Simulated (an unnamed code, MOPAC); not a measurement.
Cd2Cp2, neutral singlet in the gas phase. In the def2 sets core potentials replace the inner electrons of Cd.

Cartesian coordinates (Å):
```xyz
22

Cd     0.3429    -0.1179     1.2578
Cd    -0.3163     0.0128    -1.2546
C      1.2004     0.0132     3.4602
H      2.2960     0.0123     3.5346
C      0.3454     1.1723     3.5061
H      0.6856     2.2158     3.5240
C     -1.0025     0.7227     3.5780
H     -1.8903     1.3673     3.6156
C     -1.0062    -0.7017     3.5789
H     -1.8941    -1.3454     3.6271
C      0.3446    -1.1556     3.5070
H      0.6867    -2.1970     3.5671
C      1.2305    -0.0011    -3.6010
H      2.3269    -0.0025    -3.6586
C      0.4049     1.1557    -3.5233
H      0.7452     2.1990    -3.5425
C     -0.9630     0.7248    -3.4498
H     -1.8507     1.3694    -3.4945
C     -0.9640    -0.7249    -3.4835
H     -1.8544    -1.3647    -3.5392
C      0.3975    -1.1557    -3.5768
H      0.7346    -2.1988    -3.6323
```
Charge 0, multiplicity 1.

All levels are single points at this geometry (PBE-D3(BJ)/def2-SVP); Pople sets use spherical d functions. Orbital energies aren't observables, and empty levels follow the basis.

```json
[
 {"level": "B3LYP-D3(BJ)/def2-SVPD in the unnamed code", "HOMO (eV)": "-6.11", "LUMO (eV)": "-1.61", "gap (eV)": "4.50", "dipole (D)": "0.12", "vertical IE, Delta-SCF (eV)": "7.58"},
 {"level": "PBE-D3(BJ)/def2-SVPD in the unnamed code", "HOMO (eV)": "-5.40", "LUMO (eV)": "-2.15", "gap (eV)": "3.25", "dipole (D)": "0.11", "vertical IE, Delta-SCF (eV)": "7.37"},
 {"level": "PBE0-D3(BJ)/def2-SVPD in the unnamed code", "HOMO (eV)": "-6.32", "LUMO (eV)": "-1.31", "gap (eV)": "5.01", "dipole (D)": "0.12", "vertical IE, Delta-SCF (eV)": "–"},
 {"level": "PM3 in MOPAC", "HOMO (eV)": "-8.00", "LUMO (eV)": "0.96", "gap (eV)": "8.95", "dipole (D)": "0.38", "vertical IE, Delta-SCF (eV)": "–"},
 {"level": "PM6 in MOPAC", "HOMO (eV)": "-8.06", "LUMO (eV)": "1.37", "gap (eV)": "9.43", "dipole (D)": "0.31", "vertical IE, Delta-SCF (eV)": "–"},
 {"level": "PM7 in MOPAC", "HOMO (eV)": "-9.06", "LUMO (eV)": "-1.93", "gap (eV)": "7.13", "dipole (D)": "0.18", "vertical IE, Delta-SCF (eV)": "–"}
]
```

The unnamed code is a program for electronic structure.
